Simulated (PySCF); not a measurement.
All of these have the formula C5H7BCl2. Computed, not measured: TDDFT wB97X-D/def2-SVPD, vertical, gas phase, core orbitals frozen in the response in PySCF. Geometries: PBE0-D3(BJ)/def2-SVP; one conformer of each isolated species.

A. `C=C(/C=C/C)B(Cl)Cl`
B. `C1C(CC1B(Cl)Cl)=C`
C. `ClB(Cl)C=C1CCC1`
D. `C=C(C)/C=C/B(Cl)Cl`

Lowest singlet levels (six at most, fewer where fewer were computed) with oscillator strengths:

1. 4.76 eV (f 0.703); 5.62 eV (f 0.000); 5.67 eV (f 0.000); 6.44 eV (f 0.071); 6.48 eV (f 0.000); 6.60 eV (f 0.056)
2. 4.52 eV (f 0.094); 5.73 eV (f 0.040); 5.76 eV (f 0.086); 5.89 eV (f 0.349); 6.68 eV (f 0.088); 6.78 eV (f 0.038)
3. 5.34 eV (f 0.471); 5.52 eV (f 0.000); 5.83 eV (f 0.000); 6.41 eV (f 0.000); 6.75 eV (f 0.094); 6.96 eV (f 0.000)
4. 5.86 eV (f 0.002); 6.22 eV (f 0.003); 6.23 eV (f 0.005); 6.85 eV (f 0.386); 7.03 eV (f 0.015); 7.25 eV (f 0.010)

Question: Match each spectrum to its molecule.

Answer: 1 = D, 2 = A, 3 = C, 4 = B.
- A: S1 at 4.52 eV, HOMO→LUMO (94%); Löwdin shares by element: HOMO carbon 80% or more (atoms not listed hold the other 20%); LUMO carbon 40% or more, boron 28%, chlorine 11% or more (atoms not listed hold the other 21%); HOMO -8.63 and LUMO -0.23 eV.
- B: S1 at 5.86 eV, HOMO→LUMO (66%), HOMO-1→LUMO (31%); Löwdin shares by element: HOMO carbon 81% or more (atoms not listed hold the other 19%); LUMO boron 43%, chlorine 35%, carbon 11% or more; HOMO -9.10 and LUMO 0.43 eV.
- C: S1 at 5.34 eV, HOMO→LUMO (98%); Löwdin shares by element: HOMO carbon 65% or more, boron 7% (atoms not listed hold the other 28%); LUMO carbon 37% or more, boron 27%, chlorine 10% or more (atoms not listed hold the other 26%); HOMO -9.52 and LUMO -0.21 eV; point group Cs, 4 of its 6 listed states under f = 0.0005.
- D: S1 at 4.76 eV, HOMO→LUMO (97%); Löwdin shares by element: HOMO carbon 79% or more (atoms not listed hold the other 21%); LUMO carbon 50% or more, boron 21% (atoms not listed hold the other 30%); HOMO -9.07 and LUMO -0.76 eV; point group Cs, 3 of its 6 listed states under f = 0.0005.

Timing: 4 timed runs behind this (TDDFT wB97X-D/def2-SVPD; inputs of 15 atoms) needed 48 s to 1.9 min of wall time each, on one thread of Arm Neoverse V1 (where recorded). Some hosts were shared with other jobs, which can slow a run.
